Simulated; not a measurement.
Q: Coulomb parameter of the 4f shell of the terbium ion Tb2+ in the model configuration [Xe] 4f8 5d1, as a second difference U = [E(n + 0.5) + E(n - 0.5) - 2 E(n)] / (0.5)^2 with all orbitals relaxed. "Bare": the charge of the atom changes with n. "Screened": the 5d shell takes up the change at fixed total charge, which measures U(4f,4f) + U(5d,5d) - 2 U(4f,5d). All-electron calculation, scalar-relativistic Kohn-Sham, PBEsol, spin-unpolarised, spherical densities, finite nucleus; Fermi nuclear charge, rms radius 5.06 fm. Program: a radial shooting solver on a logarithmic mesh with Libxc functionals. Estimate both.

A: U(bare) = 17.075 eV, U(screened by 5d) = 4.919 eV, against the Slater integral F0(4f,4f) = 30.431 eV with frozen orbitals.

Cost: 5 timed runs behind this took 0.12 to 0.14 s of wall time each (median 0.13 s), on one thread (processor not recorded).
